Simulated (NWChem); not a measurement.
System: GaPH6O2; SMILES of its parts P.[GaH]([OH])[OH]

Input file for NWChem:

```
start job
memory heap 200 mb stack 900 mb global 1100 mb
geometry units angstroms
  Ga     0.342677     0.573614     0.176703
  H      1.780751     0.980671    -0.071941
  O     -0.261008     0.264110     1.774675
  H      0.055275     0.371102     2.664338
  O     -0.870576     0.951963    -1.014473
  H     -1.336948     1.719283    -1.327366
  P     -0.146724    -1.794352    -0.736386
  H     -0.384874    -1.940100    -2.088775
  H     -1.473169    -1.844196    -0.354720
  H      0.125530    -3.128920    -0.482707
end
basis spherical
  * library def2-svp
end
dft
  xc pbe0
  iterations 150
end
driver
  maxiter 120
end
task dft optimize
task dft freq
```

The level has its own optimisation; frequencies are unscaled.

Predict the main results of this run. (PBE0/def2-SVP.) Quantities: r Ga–H (Å); r Ga–P (Å); r H–O (Å); highest harmonic frequency (cm⁻¹); lowest (cm⁻¹); zero-point energy (kcal/mol); dipole (D).


```
Quantity                           Value
---------------------------------  -----
r Ga–H (Å)                         1.562
r Ga–P (Å)                         2.661
r H–O (Å)                          0.962
highest harmonic frequency (cm⁻¹)   3927
lowest (cm⁻¹)                         65
zero-point energy (kcal/mol)        37.8
dipole (D)                          3.12
```
